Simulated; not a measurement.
The promethium ion Pm+, 60 electrons, occupied as [Kr] 4d10 4f5 5s2 5p5.75 6s1 6p0.25 (fractional occupations, a model configuration). Method: scalar-relativistic Kohn-Sham, PBE, spin-polarised, spherical densities, point nucleus; open shells are filled with parallel spins first (spin-orbit coupling, left out, can overturn this in heavy ions); computed with a radial shooting solver on a logarithmic mesh with Libxc functionals.

Local quantities along the radius. ELF = 1/(1 + alpha^2) is the electron localisation function; alpha = (tau - tau_W)/tau_unif compares the Pauli kinetic energy density with that of the uniform gas (summed over spins); 4 pi r^2 rho is in e/bohr; s = |grad rho|/(2 (3 pi^2)^(1/3) rho^(4/3)) is the reduced gradient. tau is taken from the large components.

| r (bohr) | ELF | alpha | 4 pi r^2 rho | s |
|---|---|---|---|---|
| 0.001317 | 0.999 | 0.02434 | 5.349 | 0.7280 |
| 0.001799 | 0.999 | 0.02574 | 8.814 | 0.6441 |
| 0.002458 | 0.999 | 0.02841 | 14.21 | 0.5879 |
| 0.003358 | 0.999 | 0.03308 | 22.25 | 0.5545 |
| 0.004588 | 0.998 | 0.04122 | 33.45 | 0.5413 |
| 0.006268 | 0.997 | 0.05605 | 47.63 | 0.5474 |
| 0.008563 | 0.993 | 0.08525 | 63.02 | 0.5739 |
| 0.0117 | 0.978 | 0.1492 | 75.74 | 0.6224 |
| 0.01598 | 0.915 | 0.3056 | 80.87 | 0.6870 |
| 0.02183 | 0.674 | 0.6956 | 76.86 | 0.7241 |
| 0.02983 | 0.363 | 1.324 | 71.24 | 0.6056 |
| 0.04075 | 0.380 | 1.277 | 77.89 | 0.3489 |
| 0.05567 | 0.651 | 0.7322 | 97.83 | 0.2898 |
| 0.07606 | 0.739 | 0.5950 | 106.2 | 0.4106 |
| 0.1039 | 0.485 | 1.030 | 88.61 | 0.4976 |
| 0.142 | 0.361 | 1.330 | 80.06 | 0.2800 |
| 0.1939 | 0.682 | 0.6821 | 93.01 | 0.2630 |
| 0.2649 | 0.689 | 0.6711 | 73.10 | 0.5298 |
| 0.3619 | 0.222 | 1.872 | 38.56 | 0.5131 |
| 0.4945 | 0.583 | 0.8464 | 41.33 | 0.1792 |
| 0.6809 | 0.707 | 0.6440 | 36.66 | 0.4608 |
| 0.9303 | 0.369 | 1.308 | 17.88 | 0.6584 |
| 1.271 | 0.430 | 1.151 | 10.37 | 0.5065 |
| 1.736 | 0.639 | 0.7515 | 6.248 | 0.7486 |
| 2.372 | 0.312 | 1.484 | 2.223 | 1.294 |
| 3.24 | 0.180 | 2.131 | 0.7195 | 1.337 |
| 4.427 | 0.642 | 0.7474 | 0.3440 | 1.552 |
| 6.048 | 0.463 | 1.077 | 0.1014 | 3.180 |
| 8.262 | 0.039 | 4.967 | 0.01260 | 8.257 |
| 11.29 | 0.001 | 42.33 | 0.0005035 | 30.43 |

On this mesh the ELF has minima near r = 0.035, 0.12, 0.36, 1.1, 2.8 bohr, which separate the shells, and maxima near 0.076 (0.74), 0.23 (0.75), 0.58 (0.73), 1.7 (0.64), 5.2 (0.66).

Cost: the calculation behind this needed 0.41 s of wall time on one thread (processor not recorded).
